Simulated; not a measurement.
All-electron atom: the manganese ion Mn2+ in [Ne] 3s2 3p4 3d5 4p2 (not the ground configuration). Calculated with a radial shooting solver on a logarithmic mesh with Libxc functionals: scalar-relativistic Kohn-Sham, exchange-only LDA, spin-polarised, spherical densities, finite nucleus; open shells are filled with parallel spins first; Fermi nuclear charge, rms radius 3.7057 fm.

Radial electron density D(r) = 4 pi r^2 rho(r):

```
   r/bohr * D(r) (the largest magnitude, 31.9, reaches the edge; | marks zero)
 0.006758 |       *
   0.0088 |           *
  0.01155 |                 *
  0.01516 |                         *
  0.01974 |                                 *
  0.02591 |                                          *
  0.03401 |                                                 *
  0.04429 |                                                   *
  0.05813 |                                               *
  0.07631 |                                         *
  0.09936 |                                       *
   0.1304 |                                             *
   0.1712 |                                                      *
   0.2229 |                                                      *
   0.2926 |                                        *
    0.384 |                        *
   0.5001 |                   *
   0.6564 |                       *
   0.8616 |                    *
    1.131 |            *
    1.473 |     *
    1.933 |  *
    2.537 | *
    3.304 |*
    4.336 *
    5.692 *
    7.411 *
```

D(r) has 3 maxima, at r = 0.0422, 0.196, 0.705 bohr, and minima at 0.0939, 0.480 bohr, inside which lie 2.12, 10.77 electrons.

The run behind this took 0.11 s on one thread (processor not recorded).
